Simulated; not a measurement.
Nudged elastic band run: F$_{5}$H$_{2}$O$_{2}$W

Input:

```yaml
crystal:
  periodic: [false, false, false]
  atoms:
    - { symbol: W, position_ang: [0.093162, -0.051943, 0.014339] }
    - { symbol: F, position_ang: [0.705108, -0.211421, 1.836967] }
    - { symbol: F, position_ang: [1.93026, -0.106522, -0.370561] }
    - { symbol: F, position_ang: [0.26596, 1.811362, 0.088758] }
    - { symbol: O, position_ang: [-1.573732, -0.029939, 0.799097] }
    - { symbol: H, position_ang: [-1.823796, -0.086761, 1.795406] }
    - { symbol: F, position_ang: [0.094854, -1.914527, -0.180098] }
    - { symbol: F, position_ang: [-0.492229, 0.102746, -1.743459] }
    - { symbol: O, position_ang: [-1.536543, -0.201556, 3.353045] }
    - { symbol: H, position_ang: [-0.544547, -0.238839, 3.197306] }
magnetization:
  spin_polarized: true
  initial_magnetization: 1
basis:
  gaussian: { orbitals: def2-SVP }
hamiltonian:
  xc: pbe
neb:
  order_check: false
  images: 7
  f_tol: 0.05
  max_iterations: 40
  final_atoms:
    - { symbol: W, position_ang: [0.26731731, 0.28826755, 0.21610564] }
    - { symbol: F, position_ang: [1.52178304, 0.85091776, 1.48809843] }
    - { symbol: F, position_ang: [1.68530555, -0.58397149, -0.65304197] }
    - { symbol: F, position_ang: [0.45833366, 1.92281047, -0.64949985] }
    - { symbol: O, position_ang: [-1.16517132, 0.76997475, 1.26919938] }
    - { symbol: H, position_ang: [-1.67015325, 0.21067357, 1.96938178] }
    - { symbol: F, position_ang: [0.07542843, -1.40926286, 1.11261073] }
    - { symbol: F, position_ang: [-0.8256271, -0.29315143, -1.18901429] }
    - { symbol: O, position_ang: [-1.98471701, -1.08437939, 2.8348147] }
    - { symbol: H, position_ang: [-1.24400232, -1.59927894, 2.39214545] }
  initial_path:
    images:
      - { positions_ang: [[0.093162, -0.051943, 0.014339], [0.705108, -0.211421, 1.836967], [1.93026, -0.106522, -0.370561], [0.26596, 1.811362, 0.088758], [-1.573732, -0.029939, 0.799097], [-1.823796, -0.086761, 1.795406], [0.094854, -1.914527, -0.180098], [-0.492229, 0.102746, -1.743459], [-1.536543, -0.201556, 3.353045], [-0.544547, -0.238839, 3.197306]] }
      - { positions_ang: [[0.06504423, -0.04009024, 0.00911449], [0.53813201, -0.16601083, 1.90085739], [1.90456806, -0.10505107, -0.29227974], [0.21881179, 1.81923054, 0.0698332], [-1.6692877, 0.00160821, 0.61102098], [-1.93626604, -0.07099687, 1.59605805], [0.04214416, -1.89887026, -0.14161772], [-0.38644537, 0.08148717, -1.77153307], [-1.13281278, -0.16321089, 3.4202497], [-0.52539136, -0.38549577, 3.38909671]] }
      - { positions_ang: [[0.03692645, -0.02823747, 0.00388998], [0.37115602, -0.12060065, 1.96474778], [1.87887611, -0.10358014, -0.21399847], [0.17166359, 1.82709907, 0.05090839], [-1.7648434, 0.03315542, 0.42294497], [-2.04873607, -0.05523274, 1.3967101], [-0.01056569, -1.88321351, -0.10313744], [-0.28066174, 0.06022833, -1.79960714], [-0.72908256, -0.12486577, 3.48745441], [-0.50623572, -0.53215253, 3.58088742]] }
      - { positions_ang: [[0.00880868, -0.01638471, -0.00133454], [0.20418003, -0.07519048, 2.02863817], [1.85318417, -0.10210921, -0.13571721], [0.12451538, 1.83496761, 0.03198359], [-1.8603991, 0.06470263, 0.23486895], [-2.16120611, -0.03946861, 1.19736215], [-0.06327553, -1.86755677, -0.06465716], [-0.17487811, 0.0389695, -1.8276812], [-0.32535233, -0.08652066, 3.55465911], [-0.48708008, -0.6788093, 3.77267812]] }
      - { positions_ang: [[-0.0193091, -0.00453194, -0.00655905], [0.03720404, -0.02978031, 2.09252856], [1.82749222, -0.10063828, -0.05743594], [0.07736718, 1.84283614, 0.01305879], [-1.9559548, 0.09624984, 0.04679294], [-2.27367614, -0.02370448, 0.99801421], [-0.11598537, -1.85190003, -0.02617688], [-0.06909447, 0.01771067, -1.85575527], [0.07837789, -0.04817555, 3.62186382], [-0.46792444, -0.82546607, 3.96446883]] }
      - { positions_ang: [[0.05234751, 0.06866793, 0.04910713], [0.40834879, 0.19039421, 1.94142103], [1.79194555, -0.22147158, -0.20633745], [0.1726088, 1.86282973, -0.15258087], [-1.75825893, 0.26468107, 0.35239455], [-2.12279542, 0.03489003, 1.2408561], [-0.06813192, -1.74124073, 0.25852002], [-0.25822763, -0.06000486, -1.68907003], [-0.43739583, -0.30722651, 3.42510154], [-0.66194391, -1.01891929, 3.57138799]] }
      - { positions_ang: [[0.12400411, 0.14186781, 0.1047733], [0.77949354, 0.41056873, 1.79031349], [1.75639889, -0.34230488, -0.35523896], [0.26785042, 1.88282331, -0.31822053], [-1.56056306, 0.43311229, 0.65799616], [-1.9719147, 0.09348454, 1.48369799], [-0.02027847, -1.63058144, 0.54321693], [-0.44736079, -0.13772038, -1.52238478], [-0.95316956, -0.56627747, 3.22833926], [-0.85596338, -1.21237251, 3.17830714]] }
      - { positions_ang: [[0.19566071, 0.21506768, 0.16043947], [1.15063829, 0.63074325, 1.63920596], [1.72085222, -0.46313819, -0.50414046], [0.36309204, 1.90281689, -0.48386019], [-1.36286719, 0.60154352, 0.96359777], [-1.82103397, 0.15207905, 1.72653988], [0.02757498, -1.51992215, 0.82791383], [-0.63649394, -0.21543591, -1.35569954], [-1.46894328, -0.82532843, 3.03157698], [-1.04998285, -1.40582572, 2.7852263]] }
      - { positions_ang: [[0.26731731, 0.28826755, 0.21610564], [1.52178304, 0.85091776, 1.48809843], [1.68530555, -0.58397149, -0.65304197], [0.45833366, 1.92281047, -0.64949985], [-1.16517132, 0.76997475, 1.26919938], [-1.67015325, 0.21067357, 1.96938178], [0.07542843, -1.40926286, 1.11261073], [-0.8256271, -0.29315143, -1.18901429], [-1.98471701, -1.08437939, 2.8348147], [-1.24400232, -1.59927894, 2.39214545]] }
```

Command:

```bash
$ dft run input.yaml --threads 4 --pin off --max-ram 5120MiB --backend cpu --events-out ev --progress --plain --runs-dir out
```

Output, in part (warnings, iteration lines, the closing report on the highest movable image, with atoms numbered from 0):

```
NEB end point (image 0): max|allowed force component| = 2.411e-2 eV/Å (the criterion of neb.relax_end_points is 1.000e-2)
NEB end point (image 8): max|allowed force component| = 1.433e-2 eV/Å (the criterion of neb.relax_end_points is 1.000e-2)
NEB iter   1: max|band force component| = 1.819e2 eV/Å  barrier→ = 28.3520 eV  barrier← = 28.3519 eV  Δτ_max = 0.2000 Å  (1871 SCF iters)
NEB iter   2: max|band force component| = 4.695e1 eV/Å  barrier→ = 6.5375 eV  barrier← = 6.5375 eV  Δτ_max = 0.2000 Å  (388 SCF iters)
NEB iter   3: max|band force component| = 2.715e1 eV/Å  barrier→ = 3.7542 eV  barrier← = 3.7542 eV  Δτ_max = 0.2000 Å  (356 SCF iters)
NEB iter   4: max|band force component| = 1.300e1 eV/Å  barrier→ = 1.4818 eV  barrier← = 1.4818 eV  Δτ_max = 0.2000 Å  (389 SCF iters)
NEB iter   5: max|band force component| = 5.626e0 eV/Å  barrier→ = 0.7435 eV  barrier← = 0.7435 eV  Δτ_max = 0.2000 Å  (358 SCF iters)
NEB iter   6: max|band force component| = 1.739e0 eV/Å  barrier→ = 0.6094 eV  barrier← = 0.6094 eV  Δτ_max = 0.2000 Å  (398 SCF iters)
NEB iter   7: max|band force component| = 1.689e0 eV/Å  barrier→ = 0.5274 eV  barrier← = 0.5274 eV  Δτ_max = 0.2000 Å  (360 SCF iters)
NEB iter   8: max|band force component| = 1.451e0 eV/Å  barrier→ = 0.4566 eV  barrier← = 0.4565 eV  Δτ_max = 0.2000 Å  (359 SCF iters)
NEB iter   9: max|band force component| = 8.013e-1 eV/Å  barrier→ = 0.3855 eV  barrier← = 0.3854 eV  Δτ_max = 0.1999 Å  (393 SCF iters)
NEB iter  10: max|band force component| = 5.046e-1 eV/Å  barrier→ = 0.3094 eV  barrier← = 0.3094 eV  Δτ_max = 0.1986 Å  (376 SCF iters)
NEB iter  11: max|band force component| = 4.837e-1 eV/Å  barrier→ = 0.2352 eV  barrier← = 0.2352 eV  CI = image 3  Δτ_max = 0.1840 Å  (370 SCF iters)
NEB iter  12: max|band force component| = 6.141e-1 eV/Å  barrier→ = 0.2992 eV  barrier← = 0.2991 eV  CI = image 3  Δτ_max = 0.0951 Å  (364 SCF iters)
NEB iter  13: max|band force component| = 2.266e-1 eV/Å  barrier→ = 0.2590 eV  barrier← = 0.2590 eV  CI = image 3  Δτ_max = 0.1891 Å  (342 SCF iters)
NEB iter  14: max|band force component| = 5.779e-1 eV/Å  barrier→ = 0.2224 eV  barrier← = 0.2224 eV  CI = image 3  Δτ_max = 0.0956 Å  (379 SCF iters)
NEB iter  15: max|band force component| = 4.922e-1 eV/Å  barrier→ = 0.2008 eV  barrier← = 0.2008 eV  CI = image 3  Δτ_max = 0.1864 Å  (349 SCF iters)
NEB iter  16: max|band force component| = 4.478e-1 eV/Å  barrier→ = 0.1668 eV  barrier← = 0.1668 eV  CI = image 3  Δτ_max = 0.2000 Å  (368 SCF iters)
NEB iter  17: max|band force component| = 7.569e-1 eV/Å  barrier→ = 0.1307 eV  barrier← = 0.1307 eV  CI = image 3  Δτ_max = 0.1007 Å  (363 SCF iters)
NEB iter  18: max|band force component| = 5.930e-1 eV/Å  barrier→ = 0.1350 eV  barrier← = 0.1350 eV  CI = image 3  Δτ_max = 0.2000 Å  (338 SCF iters)
NEB iter  19: max|band force component| = 1.035e0 eV/Å  barrier→ = 0.1314 eV  barrier← = 0.1314 eV  CI = image 3  Δτ_max = 0.1001 Å  (361 SCF iters)
NEB iter  20: max|band force component| = 5.678e-1 eV/Å  barrier→ = 0.1177 eV  barrier← = 0.1177 eV  CI = image 3  Δτ_max = 0.2000 Å  (355 SCF iters)
NEB iter  21: max|band force component| = 1.693e-1 eV/Å  barrier→ = 0.1115 eV  barrier← = 0.1114 eV  CI = image 3  Δτ_max = 0.2000 Å  (380 SCF iters)
NEB iter  22: max|band force component| = 8.325e-1 eV/Å  barrier→ = 0.1111 eV  barrier← = 0.1110 eV  CI = image 3  Δτ_max = 0.1001 Å  (357 SCF iters)
NEB iter  23: max|band force component| = 6.802e-1 eV/Å  barrier→ = 0.1152 eV  barrier← = 0.1151 eV  CI = image 3  Δτ_max = 0.2000 Å  (345 SCF iters)
NEB iter  24: max|band force component| = 2.406e-1 eV/Å  barrier→ = 0.1238 eV  barrier← = 0.1237 eV  CI = image 3  Δτ_max = 0.2000 Å  (380 SCF iters)
NEB iter  25: max|band force component| = 2.503e-1 eV/Å  barrier→ = 0.1293 eV  barrier← = 0.1293 eV  CI = image 3  Δτ_max = 0.1585 Å  (380 SCF iters)
NEB iter  26: max|band force component| = 1.566e-1 eV/Å  barrier→ = 0.1212 eV  barrier← = 0.1212 eV  CI = image 3  Δτ_max = 0.1595 Å  (355 SCF iters)
NEB iter  27: max|band force component| = 7.201e-2 eV/Å  barrier→ = 0.1135 eV  barrier← = 0.1134 eV  CI = image 3  Δτ_max = 0.1989 Å  (343 SCF iters)
NEB iter  28: max|band force component| = 5.452e-1 eV/Å  barrier→ = 0.1089 eV  barrier← = 0.1088 eV  CI = image 4  Δτ_max = 0.0999 Å  (353 SCF iters)
NEB iter  29: max|band force component| = 6.157e-1 eV/Å  barrier→ = 0.1133 eV  barrier← = 0.1133 eV  CI = image 3  Δτ_max = 0.1988 Å  (354 SCF iters)
NEB iter  30: max|band force component| = 3.780e-1 eV/Å  barrier→ = 0.1295 eV  barrier← = 0.1295 eV  CI = image 5  Δτ_max = 0.2000 Å  (363 SCF iters)
NEB iter  31: max|band force component| = 7.535e-1 eV/Å  barrier→ = 0.1298 eV  barrier← = 0.1297 eV  CI = image 3  Δτ_max = 0.1873 Å  (360 SCF iters)
NEB iter  32: max|band force component| = 8.226e-2 eV/Å  barrier→ = 0.1129 eV  barrier← = 0.1129 eV  CI = image 3  Δτ_max = 0.1874 Å  (363 SCF iters)
NEB iter  33: max|band force component| = 5.074e-2 eV/Å  barrier→ = 0.1110 eV  barrier← = 0.1109 eV  CI = image 3  Δτ_max = 0.1993 Å  (344 SCF iters)
NEB iter  34: max|band force component| = 7.892e-2 eV/Å  barrier→ = 0.1098 eV  barrier← = 0.1098 eV  CI = image 3  Δτ_max = 0.0997 Å  (340 SCF iters)
NEB iter  35: max|band force component| = 3.761e-2 eV/Å  barrier→ = 0.1090 eV  barrier← = 0.1089 eV  CI = image 3  Δτ_max = 0.0000 Å  (1362 SCF iters)
Total energy: -19512.92093944 eV, -717.0866181917 hartree
Atom 0 at     0.244910     0.140975    -0.017921 Å, force    -0.001876    -0.002374    -0.000572 eV/Å
Atom 1 at     1.201240     0.714673     1.500121 Å, force    -0.006377     0.001817     0.003549 eV/Å
Atom 2 at     1.925915    -0.029755    -0.840666 Å, force    -0.000221     0.001933    -0.003838 eV/Å
Atom 3 at     0.113718     1.910229    -0.605803 Å, force    -0.002764    -0.005027    -0.006659 eV/Å
Atom 4 at    -1.315093     0.195072     0.965402 Å, force     0.033563    -0.008232     0.018143 eV/Å
Atom 5 at    -1.708912    -0.080121     1.856780 Å, force    -0.009749    -0.000077     0.000890 eV/Å
Atom 6 at     0.477333    -1.654409     0.506053 Å, force    -0.003317     0.005023    -0.002527 eV/Å
Atom 7 at    -0.592954    -0.416430    -1.592924 Å, force    -0.001803     0.003787    -0.003162 eV/Å
Atom 8 at    -2.031022    -0.642590     3.342695 Å, force    -0.014333     0.008073    -0.008353 eV/Å
Atom 9 at    -1.196639    -1.065043     3.677063 Å, force     0.006878    -0.004924     0.002531 eV/Å
Dipole moment:    -0.420184    -0.254679     0.860324 e Å
```

It converged. The profile has 2 maxima (images 3, 6) with wells between them (image 4): this band takes more than one step, which may be the mechanism or a detour left from its start path. A vibrational analysis at the climbing image gives one clearly imaginary mode, 46i cm⁻¹: a first-order saddle point.

Final band:

```
image  path coordinate (Å)  energy (eV)
    0                 0.00        0.000
    1                 0.73        0.054
    2                 1.45        0.099
    3                 2.18        0.109
    4                 3.27        0.088
    5                 4.36        0.099
    6                 5.46        0.105
    7                 6.55        0.084
    8                 7.64        0.000
```

Time of the run: 17 min on 4 threads of Arm Neoverse V2, with other jobs on the host, peak memory 0.42 GiB.
